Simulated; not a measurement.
W(SMe2)(CO)5 (C7H6O5SW) was relaxed with PBE-D4 (def2-SVP) in these states: neutral singlet, neutral triplet. The geometries follow in no particular order.

In the def2 sets W takes a core potential; there is no spin–orbit coupling.

A:

Cartesian coordinates in Å:
```
W -0.677 0.848 0.630
S -0.202 -1.272 -0.802
C 1.063 -2.246 0.083
C 0.792 -0.742 -2.237
H 1.935 -1.613 0.336
H 1.371 -3.105 -0.544
H 0.592 -2.615 1.012
H 1.672 -0.157 -1.907
H 1.107 -1.632 -2.816
H 0.139 -0.105 -2.862
C -1.045 2.481 1.735
O -1.247 3.433 2.378
C -2.702 0.429 0.567
O -3.841 0.209 0.541
C 1.343 1.233 0.667
O 2.490 1.433 0.673
C -0.873 1.976 -1.085
O -0.986 2.615 -2.050
C -0.511 -0.271 2.353
O -0.420 -0.899 3.328
```

B:

```tsv
atom	x (Å)	y (Å)	z (Å)
W1	-0.5498	-0.9900	-1.4831
S2	-0.4407	0.9421	1.5036
C3	0.5732	2.3797	1.0561
C4	0.7219	0.0317	2.5596
H5	1.5247	2.0612	0.5862
H6	0.7814	3.0041	1.9479
H7	-0.0132	2.9708	0.3270
H8	1.6667	-0.1759	2.0195
H9	0.9329	0.5988	3.4881
H10	0.2338	-0.9265	2.8215
C11	-0.5816	-2.0921	-3.1980
O12	-0.5984	-2.7218	-4.1778
C13	-2.3297	-0.5402	-0.5883
O14	-3.3613	-0.3001	-0.1025
C15	1.2725	-0.4253	-0.7982
O16	2.3428	-0.1179	-0.4347
C17	-0.4276	-2.6807	-0.3094
O18	-0.3532	-3.6063	0.3905
C19	-0.6671	0.7826	-2.5295
O20	-0.7273	1.8058	-3.0785
```

Question: Judge from the bond lengths which geometry belongs to which state (an estimate).

Answer: A is the neutral singlet (W1–S2 2.602 Å, W1–C11 2.006 Å, W1–C15 2.057 Å); B is the neutral triplet (W1–S2 3.559 Å, W1–C11 2.039 Å, W1–C15 2.027 Å).

At PBE0-D4/def2-SVP a singlet lies 2.40 eV below the neutral triplet.

Time and hardware: of two timed runs behind this (PBE-D4/def2-SVP relaxation; inputs of 20 atoms), the shorter took 36 s of wall time and the longer 2.2 min, on 4 threads of Arm Neoverse V2. Launch command: `dft run in.yaml --threads 4 --pin off --events-out ev --progress --plain --max-ram 6963MiB`. The hosts were shared with other jobs. The program was a development build.
